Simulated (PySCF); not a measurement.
Ligands exchanged one at a time, Sn Cl-OCH3. Isolated molecules, 0 K electronic values unless said otherwise. One relaxed conformer stands for each flexible species; it need not be the lowest. Strings in code marks are SMILES.

These are PBE-D3(BJ)/def2-TZVP // PBE0-D3(BJ)/def2-SVP (PySCF 2.14.0) values and carry that method's errors. All candidates: neutral, multiplicity 1. Excitations are Tamm–Dancoff values on a coarser integration grid. The basis has no diffuse functions, so Rydberg states are missing or too high.

```
Property               Result
-------------------  --------
T1 excitation (TDA)   3.03 eV
LUMO                 -3.93 eV
HOMO–LUMO gap         3.17 eV
```

### Question
Identify which member has these values.
A) `C[O][Sn]([Cl])([Cl])[O]C` (C–O–Sn–Cl torsion 65°, Cl–Sn–O–C torsion -168°)
B) `C[O][Sn]([Cl])([O]C)[O]C`
C) `C[O][Sn]([Cl])([Cl])[Cl]`

### Answer
C, `C[O][Sn]([Cl])([Cl])[Cl]`. The others give `C[O][Sn]([Cl])([Cl])[O]C` (C–O–Sn–Cl torsion 65°, Cl–Sn–O–C torsion -168°): 3.21 eV, -3.49 eV, 3.36 eV; `C[O][Sn]([Cl])([O]C)[O]C`: 3.41 eV, -3.06 eV, 3.57 eV
